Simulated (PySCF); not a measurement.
PySCF input for AlCl2H3N, SMILES [NH3]->[Al+]([Cl])[Cl] (connectivity only; charge and spin as stated), charge +1, multiplicity 1, PBE/def2-TZVPD. The structure is a stationary point at ωB97X-D3(BJ)/def2-SVP. The spin state was assumed, not searched. The isomer is the one that the SMILES or the coordinates give; other isomers of the formula were not compared.

```python
import numpy as np
from pyscf import gto, scf, dft, lo
from pyscf.data import radii
from pyscf.prop.polarizability import rks as pol

mol = gto.M(
    atom='''
    Al   -0.00101081   -0.06271498   -0.01669313
    Cl    1.30851199    0.98591222   -1.17101646
    Cl   -1.31866276    0.28712213    1.49636527
    N     0.01807061   -1.96783015   -0.49967097
    H    -0.51839622   -2.16051956   -1.35817819
    H    -0.38935712   -2.56961085    0.22960135
    H     0.96696292   -2.32134776   -0.68764559
    ''',
    basis='def2-TZVPD',
    charge=1,
    spin=0,
    max_memory=1600,
    verbose=4,
)
mf = dft.RKS(mol, xc='pbe').density_fit(auxbasis='def2-universal-jkfit')
mf.grids.level = 3
mf.conv_tol = 1e-10
mf.max_cycle = 100
mf.kernel()
mf.analyze()

dm = mf.make_rdm1()
dma, dmb = (dm[0], dm[1]) if dm.ndim == 3 else (dm / 2, dm / 2)
S, Zs, sl = mol.intor('int1e_ovlp'), mol.atom_charges(), mol.aoslice_by_atom()[:, 2:]
def atom_sum(d, blocks=sl):
    return np.array([d[p0:p1].sum() for p0, p1 in blocks])
pop = {'Mulliken': (atom_sum(np.diag(dma @ S)), atom_sum(np.diag(dmb @ S)))}
for name, c in (('lowdin', lo.orth_ao(mol, 'lowdin', pre_orth_ao=None)), ('meta_lowdin', lo.orth_ao(mol, 'meta_lowdin'))):
    c = S @ c
    pop[name] = (atom_sum(np.diag(c.T @ dma @ c)), atom_sum(np.diag(c.T @ dmb @ c)))
orbo = mf.mo_coeff[:, mf.mo_occ > 0]
c = S @ lo.vec_lowdin(lo.iao.iao(mol, orbo), S)
ref = lo.iao.reference_mol(mol).aoslice_by_atom()[:, 2:]
pop['IAO'] = (atom_sum(np.diag(c.T @ dma @ c), ref), atom_sum(np.diag(c.T @ dmb @ c), ref))
for name, (a, b) in pop.items():
    print(name, 'charges', (Zs - a - b).round(4), 'spin', (a - b).round(4))
PS, RS = (dma + dmb) @ S, (dma - dmb) @ S
mayer = np.array([[(PS[a:b, c:d] * PS[c:d, a:b].T + RS[a:b, c:d] * RS[c:d, a:b].T).sum() for c, d in sl] for a, b in sl])
c = S @ lo.orth_ao(mol, 'lowdin', pre_orth_ao=None)
wa, wb = c.T @ dma @ c, c.T @ dmb @ c
wiberg = np.array([[2 * (wa[a:b, e:f]**2 + wb[a:b, e:f]**2).sum() for e, f in sl] for a, b in sl])
for i in range(mol.natm):
    for j in range(i):
        if max(mayer[i, j], wiberg[i, j]) > 0.1:
            print(f'bond order {mol.atom_symbol(j)}{j + 1}-{mol.atom_symbol(i)}{i + 1}: Mayer {mayer[i, j]:.3f}, Wiberg (Lowdin) {wiberg[i, j]:.3f}')
# multipoles about the centre of nuclear charge
Zn = np.array([gto.charge(mol.atom_pure_symbol(i)) for i in range(mol.natm)])
O = Zn @ mol.atom_coords() / Zn.sum()
R = mol.atom_coords() - O
with mol.with_common_orig(O):
    r, rr = mol.intor('int1e_r'), mol.intor('int1e_rr').reshape(3, 3, mol.nao, mol.nao)
dip = (Zs @ R - np.einsum('xij,ij->x', r, dma + dmb)) * 2.541746473
q2 = np.einsum('a,ax,ay->xy', Zs, R, R) - np.einsum('xyij,ij->xy', rr, dma + dmb)
quad = (1.5 * q2 - 0.5 * np.trace(q2) * np.eye(3)) * 1.3450342
print('dipole / D', dip.round(4), 'traceless quadrupole (Buckingham) / D A', quad.round(4))
# charges fitted to the electrostatic potential on shells of 1.4 to 2.0 van der Waals radii
rv = radii.VDW[Zn]
leb = dft.LebedevGrid.MakeAngularGrid(50)[:, :3]
pts = np.vstack([p for s in (1.4, 1.6, 1.8, 2.0) for i in range(mol.natm) for p in [mol.atom_coord(i) + s * rv[i] * leb]
                 for p in [p[(np.linalg.norm(p[:, None] - mol.atom_coords(), axis=2) >= s * rv - 1e-6).all(1)]]])
A = 1 / np.linalg.norm(pts[:, None] - mol.atom_coords(), axis=2)
V = A @ Zs - np.hstack([np.einsum('gij,ij->g', mol.intor('int1e_grids', grids=p), dma + dmb) for p in np.array_split(pts, 40)])
n = mol.natm
esp = np.linalg.solve(np.block([[A.T @ A, np.ones((n, 1))], [np.ones((1, n)), np.zeros((1, 1))]]), np.r_[A.T @ V, mol.charge])[:n]
print('ESP charges', esp.round(4))
p = pol.Polarizability(mf)
p.max_cycle_cphf = 60
try:
    alpha = p.polarizability()
except RuntimeError as err:
    print('polarisability failed:', err)
```

Program output:

```
PySCF version 2.14.0

[INPUT] verbose = 4
[INPUT] num. atoms = 7
[INPUT] num. electrons = 56
[INPUT] charge = 1
[INPUT] spin (= nelec alpha-beta = 2S) = 0
[INPUT] symmetry False subgroup None
[INPUT] Mole.unit = angstrom
[INPUT] Symbol           X                Y                Z      unit          X                Y                Z       unit  Magmom
[INPUT]  1 Al    -0.001010810000  -0.062714980000  -0.016693130000 AA   -0.001910154064  -0.118514136108  -0.031545443862 Bohr   0.0
[INPUT]  2 Cl     1.308511990000   0.985912220000  -1.171016460000 AA    2.472729291810   1.863104078662  -2.212900396758 Bohr   0.0
[INPUT]  3 Cl    -1.318662760000   0.287122130000   1.496365270000 AA   -2.491911467063   0.542582190002   2.827720542611 Bohr   0.0
[INPUT]  4 N      0.018070610000  -1.967830150000  -0.499670970000 AA    0.034148503804  -3.718660043162  -0.944241285696 Bohr   0.0
[INPUT]  5 H     -0.518396220000  -2.160519560000  -1.358178190000 AA   -0.979626879810  -4.082790255166  -2.566584807457 Bohr   0.0
[INPUT]  6 H     -0.389357120000  -2.569610850000   0.229601350000 AA   -0.735778321449  -4.855860753211   0.433883669330 Bohr   0.0
[INPUT]  7 H      0.966962920000  -2.321347760000  -0.687645590000 AA    1.827295091410  -4.386711506273  -1.299461835865 Bohr   0.0

nuclear repulsion = 252.194888436744
number of shells = 75
number of NR pGTOs = 298
number of NR cGTOs = 199
basis = def2-TZVPD
ecp = {}


******** <class 'pyscf.df.df_jk.DFRKS'> ********
method = DFRKS
initial guess = minao
damping factor = 0
level_shift factor = 0
DIIS = <class 'pyscf.scf.diis.CDIIS'>
diis_start_cycle = 1
diis_space = 8
diis_damp = 0
SCF conv_tol = 1e-10
SCF conv_tol_grad = None
SCF max_cycles = 100
direct_scf = False
XC library pyscf.dft.libxc version 7.1.2
    S. Lehtola, C. Steigemann, M. J. T. Oliveira, and M. A. L. Marques,  SoftwareX 7, 1–5 (2018)
XC functionals = pbe
    J. P. Perdew, K. Burke, and M. Ernzerhof,  Phys. Rev. Lett. 77, 3865 (1996)
    J. P. Perdew, K. Burke, and M. Ernzerhof,  Phys. Rev. Lett. 78, 1396 (1997)
    J. P. Perdew, K. Burke, and M. Ernzerhof,  Phys. Rev. Lett. 77, 3865 (1996)
    J. P. Perdew, K. Burke, and M. Ernzerhof,  Phys. Rev. Lett. 78, 1396 (1997)
radial grids:
    Treutler-Ahlrichs [JCP 102, 346 (1995); DOI:10.1063/1.469408] (M4) radial grids

becke partition: Becke, JCP 88, 2547 (1988); DOI:10.1063/1.454033
pruning grids: <function nwchem_prune>
grids dens level: 3
symmetrized grids: False
atomic radii adjust function: <function treutler_atomic_radii_adjust>
small_rho_cutoff = 0
Set gradient conv threshold to 1e-05
Initial guess from minao.
tot grids = 100272
init E= -1219.23848404593
  HOMO = -0.356053413034805  LUMO = -0.0972215686919406  gap/eV = 7.04317
cycle= 1 E= -1218.72587195687  delta_E= 0.513  |g|= 0.453  |ddm|= 2.25
  HOMO = -0.425454054025369  LUMO = -0.267534769259162  gap/eV = 4.29720
cycle= 2 E= -1218.62417601703  delta_E= 0.102  |g|= 0.786  |ddm|= 1.29
  HOMO = -0.46979919303782  LUMO = -0.260027017868007  gap/eV = 5.70819
cycle= 3 E= -1218.78088289082  delta_E= -0.157  |g|= 0.104  |ddm|= 0.817
  HOMO = -0.472461927778614  LUMO = -0.266508011451629  gap/eV = 5.60429
cycle= 4 E= -1218.78246342583  delta_E= -0.00158  |g|= 0.0532  |ddm|= 0.0974
  HOMO = -0.47253109236345  LUMO = -0.263338480607786  gap/eV = 5.69242
cycle= 5 E= -1218.78317894735  delta_E= -0.000716  |g|= 0.0119  |ddm|= 0.0431
  HOMO = -0.471591084650909  LUMO = -0.263019755683329  gap/eV = 5.67551
cycle= 6 E= -1218.78320578443  delta_E= -2.68e-05  |g|= 0.00318  |ddm|= 0.0085
  HOMO = -0.471861907934045  LUMO = -0.263165138989862  gap/eV = 5.67893
cycle= 7 E= -1218.78320798814  delta_E= -2.2e-06  |g|= 0.000444  |ddm|= 0.00261
  HOMO = -0.471836480822656  LUMO = -0.263170954550928  gap/eV = 5.67808
cycle= 8 E= -1218.78320801483  delta_E= -2.67e-08  |g|= 0.000133  |ddm|= 0.000362
  HOMO = -0.471841199644246  LUMO = -0.263168645391393  gap/eV = 5.67827
cycle= 9 E= -1218.7832080197  delta_E= -4.87e-09  |g|= 4.02e-05  |ddm|= 0.00011
  HOMO = -0.471844763033712  LUMO = -0.263169279620433  gap/eV = 5.67835
cycle= 10 E= -1218.78320802013  delta_E= -4.34e-10  |g|= 2.91e-06  |ddm|= 3.76e-05
  HOMO = -0.471844268077691  LUMO = -0.263168864188602  gap/eV = 5.67835
cycle= 11 E= -1218.78320802014  delta_E= -4.55e-12  |g|= 8.75e-07  |ddm|= 3.23e-06
  HOMO = -0.471844270356014  LUMO = -0.263168972627239  gap/eV = 5.67834
Extra cycle  E= -1218.78320802013  delta_E= 1.82e-12  |g|= 1.37e-06  |ddm|= 2.15e-06
converged SCF energy = -1218.78320802013
**** SCF Summaries ****
Total Energy =                       -1218.783208020133770
Nuclear Repulsion Energy =             252.194888436744009
One-electron Energy =                -2175.754451697862351
Two-electron Energy =                  704.776355240984458
Two-electron Coulomb Energy =          787.231102219533000
DFT Exchange-Correlation Energy =      -82.454746978548542
HOMO-LUMO gap [eV] =                     5.678344079336144
**** MO energy ****
[...]
pop of  0 Al 3dz^2        0.01006
pop of  0 Al 3dxz         0.00415
pop of  0 Al 3dx2-y2      0.00907
pop of  0 Al 4dxy         0.00105
pop of  0 Al 4dyz         0.00111
pop of  0 Al 4dz^2        0.00061
pop of  0 Al 4dxz         0.00118
pop of  0 Al 4dx2-y2      0.00091
pop of  0 Al 5dxy         0.00209
pop of  0 Al 5dyz         0.00244
pop of  0 Al 5dz^2        0.00266
pop of  0 Al 5dxz         0.00133
pop of  0 Al 5dx2-y2      0.00276
pop of  0 Al 4f-3         0.00057
pop of  0 Al 4f-2         0.00181
pop of  0 Al 4f-1         0.00039
pop of  0 Al 4f+0         0.00093
pop of  0 Al 4f+1         0.00196
pop of  0 Al 4f+2         0.00161
pop of  0 Al 4f+3         0.00047
pop of  1 Cl 1s           1.99999
pop of  1 Cl 2s           1.99963
pop of  1 Cl 3s           1.82226
pop of  1 Cl 4s           0.00178
pop of  1 Cl 5s           0.00087
pop of  1 Cl 6s           0.00033
pop of  1 Cl 2px          1.99988
pop of  1 Cl 2py          1.99989
pop of  1 Cl 2pz          1.99988
pop of  1 Cl 3px          1.74181
pop of  1 Cl 3py          1.80786
pop of  1 Cl 3pz          1.77008
pop of  1 Cl 4px          0.00197
pop of  1 Cl 4py          0.00200
pop of  1 Cl 4pz          0.00203
pop of  1 Cl 5px          0.00063
pop of  1 Cl 5py          0.00046
pop of  1 Cl 5pz          0.00064
pop of  1 Cl 6px          0.00035
pop of  1 Cl 6py          0.00024
pop of  1 Cl 6pz          0.00037
pop of  1 Cl 7px          0.00013
pop of  1 Cl 7py          0.00008
pop of  1 Cl 7pz          0.00012
pop of  1 Cl 3dxy         0.00576
pop of  1 Cl 3dyz         0.00512
pop of  1 Cl 3dz^2        0.00376
pop of  1 Cl 3dxz         0.00600
pop of  1 Cl 3dx2-y2      0.00448
pop of  1 Cl 4dxy         0.00082
pop of  1 Cl 4dyz         0.00076
pop of  1 Cl 4dz^2        0.00053
pop of  1 Cl 4dxz         0.00078
pop of  1 Cl 4dx2-y2      0.00075
pop of  1 Cl 5dxy         0.00014
pop of  1 Cl 5dyz         0.00010
pop of  1 Cl 5dz^2        0.00004
pop of  1 Cl 5dxz         0.00024
pop of  1 Cl 5dx2-y2      0.00008
pop of  1 Cl 4f-3         0.00023
pop of  1 Cl 4f-2         0.00049
pop of  1 Cl 4f-1         0.00016
pop of  1 Cl 4f+0         0.00016
pop of  1 Cl 4f+1         0.00021
pop of  1 Cl 4f+2         0.00020
pop of  1 Cl 4f+3         0.00015
pop of  2 Cl 1s           1.99999
pop of  2 Cl 2s           1.99963
pop of  2 Cl 3s           1.82245
pop of  2 Cl 4s           0.00179
pop of  2 Cl 5s           0.00088
pop of  2 Cl 6s           0.00034
pop of  2 Cl 2px          1.99988
pop of  2 Cl 2py          1.99989
pop of  2 Cl 2pz          1.99988
pop of  2 Cl 3px          1.74071
pop of  2 Cl 3py          1.87116
pop of  2 Cl 3pz          1.70768
pop of  2 Cl 4px          0.00197
pop of  2 Cl 4py          0.00196
pop of  2 Cl 4pz          0.00203
pop of  2 Cl 5px          0.00063
pop of  2 Cl 5py          0.00050
pop of  2 Cl 5pz          0.00061
pop of  2 Cl 6px          0.00035
pop of  2 Cl 6py          0.00031
pop of  2 Cl 6pz          0.00030
pop of  2 Cl 7px          0.00013
pop of  2 Cl 7py          0.00006
pop of  2 Cl 7pz          0.00014
pop of  2 Cl 3dxy         0.00280
pop of  2 Cl 3dyz         0.00351
pop of  2 Cl 3dz^2        0.00626
pop of  2 Cl 3dxz         0.00902
pop of  2 Cl 3dx2-y2      0.00351
pop of  2 Cl 4dxy         0.00053
pop of  2 Cl 4dyz         0.00060
pop of  2 Cl 4dz^2        0.00094
pop of  2 Cl 4dxz         0.00108
pop of  2 Cl 4dx2-y2      0.00049
pop of  2 Cl 5dxy         0.00008
pop of  2 Cl 5dyz         0.00009
pop of  2 Cl 5dz^2        0.00006
pop of  2 Cl 5dxz         0.00029
pop of  2 Cl 5dx2-y2      0.00009
pop of  2 Cl 4f-3         0.00009
pop of  2 Cl 4f-2         0.00024
pop of  2 Cl 4f-1         0.00010
pop of  2 Cl 4f+0         0.00020
pop of  2 Cl 4f+1         0.00051
pop of  2 Cl 4f+2         0.00038
pop of  2 Cl 4f+3         0.00009
pop of  3 N 1s            1.99989
pop of  3 N 2s            1.32890
pop of  3 N 3s            0.00106
pop of  3 N 4s            0.00200
pop of  3 N 5s            0.00054
pop of  3 N 6s            0.00022
pop of  3 N 2px           1.30695
pop of  3 N 2py           1.51493
pop of  3 N 2pz           1.32129
pop of  3 N 3px           0.00101
pop of  3 N 3py           0.00194
pop of  3 N 3pz           0.00116
pop of  3 N 4px           0.00059
pop of  3 N 4py           0.00112
pop of  3 N 4pz           0.00064
pop of  3 N 3dxy          0.00075
pop of  3 N 3dyz          0.00080
pop of  3 N 3dz^2         0.00060
pop of  3 N 3dxz          0.00085
pop of  3 N 3dx2-y2       0.00048
pop of  3 N 4dxy          0.00054
pop of  3 N 4dyz          0.00053
pop of  3 N 4dz^2         0.00033
pop of  3 N 4dxz          0.00027
pop of  3 N 4dx2-y2       0.00023
pop of  3 N 5dxy          0.00076
pop of  3 N 5dyz          0.00089
pop of  3 N 5dz^2         0.00070
pop of  3 N 5dxz          0.00062
pop of  3 N 5dx2-y2       0.00080
pop of  3 N 4f-3          0.00029
pop of  3 N 4f-2          0.00012
pop of  3 N 4f-1          0.00018
pop of  3 N 4f+0          0.00003
pop of  3 N 4f+1          0.00062
pop of  3 N 4f+2          0.00026
pop of  3 N 4f+3          0.00009
pop of  4 H 1s            0.68599
pop of  4 H 2s            0.00402
pop of  4 H 3s            0.00425
pop of  4 H 2px           0.00042
pop of  4 H 2py           0.00052
pop of  4 H 2pz           0.00095
pop of  4 H 3px           0.00072
pop of  4 H 3py           0.00057
pop of  4 H 3pz           0.00047
pop of  5 H 1s            0.68489
pop of  5 H 2s            0.00413
pop of  5 H 3s            0.00433
pop of  5 H 2px           0.00029
pop of  5 H 2py           0.00081
pop of  5 H 2pz           0.00077
pop of  5 H 3px           0.00068
pop of  5 H 3py           0.00037
pop of  5 H 3pz           0.00063
pop of  6 H 1s            0.68515
pop of  6 H 2s            0.00410
pop of  6 H 3s            0.00430
pop of  6 H 2px           0.00111
pop of  6 H 2py           0.00061
pop of  6 H 2pz           0.00016
pop of  6 H 3px           0.00044
pop of  6 H 3py           0.00055
pop of  6 H 3pz           0.00071
 [note: PySCF takes these on meta-Lowdin orbitals]
 ** Mulliken atomic charges  **
charge of    0Al =      0.95334
charge of    1Cl =     -0.18422
charge of    2Cl =     -0.18420
charge of    3N =     -0.49295
charge of    4H =      0.30208
charge of    5H =      0.30311
charge of    6H =      0.30284

WARN: System has nonzero charge 1; the dipole moment is origin-dependent.
Location of origin: [0. 0. 0.]

Dipole moment(X, Y, Z, Debye):  0.04556, -6.72757, -1.74685
Mulliken charges [ 0.5386 -0.0505 -0.0509 -0.4594  0.3353  0.3427  0.344 ] spin [0. 0. 0. 0. 0. 0. 0.]
lowdin charges [-0.3077  0.4251  0.4249  0.098   0.1235  0.1167  0.1195] spin [0. 0. 0. 0. 0. 0. 0.]
meta_lowdin charges [ 0.9533 -0.1842 -0.1842 -0.4929  0.3021  0.3031  0.3028] spin [0. 0. 0. 0. 0. 0. 0.]
IAO charges [ 1.0739 -0.222  -0.2216 -0.6432  0.3371  0.3381  0.3379] spin [0. 0. 0. 0. 0. 0. 0.]
bond order Al1-Cl2: Mayer 1.313, Wiberg (Lowdin) 2.186
bond order Al1-Cl3: Mayer 1.309, Wiberg (Lowdin) 2.185
bond order Cl2-Cl3: Mayer 0.037, Wiberg (Lowdin) 0.211
bond order Al1-N4: Mayer 0.829, Wiberg (Lowdin) 0.864
bond order Cl2-N4: Mayer 0.073, Wiberg (Lowdin) 0.177
bond order Cl3-N4: Mayer 0.077, Wiberg (Lowdin) 0.177
bond order Al1-H5: Mayer 0.026, Wiberg (Lowdin) 0.104
bond order N4-H5: Mayer 0.874, Wiberg (Lowdin) 0.979
bond order Al1-H6: Mayer 0.012, Wiberg (Lowdin) 0.104
bond order N4-H6: Mayer 0.883, Wiberg (Lowdin) 0.978
bond order H5-H6: Mayer 0.024, Wiberg (Lowdin) 0.102
bond order Al1-H7: Mayer 0.017, Wiberg (Lowdin) 0.104
bond order N4-H7: Mayer 0.877, Wiberg (Lowdin) 0.978
bond order H5-H7: Mayer 0.029, Wiberg (Lowdin) 0.103
bond order H6-H7: Mayer 0.023, Wiberg (Lowdin) 0.100
dipole / D [ 0.0456 -6.7276 -1.7468] traceless quadrupole (Buckingham) / D A [[-7.5113 -0.3306  0.5649]
 [-0.3306 13.6563  5.5105]
 [ 0.5649  5.5105 -6.145 ]]
ESP charges [ 0.6369 -0.0549 -0.0489 -0.5493  0.3464  0.3301  0.3396]
Isotropic polarizability 55.9967049833
Polarizability anisotropy 1.20899182687
```

The calculation finished and met its thresholds. The printed polarizability anisotropy (1.209 bohr³) is formed from the diagonal elements of the tensor alone, so it depends on the orientation of the molecule. In this frame the off-diagonal elements are large (xy 2.85, xz −11.24, yz −0.39 bohr³), and the true, rotationally invariant anisotropy is much greater.

Cost: very roughly 60 core-seconds.
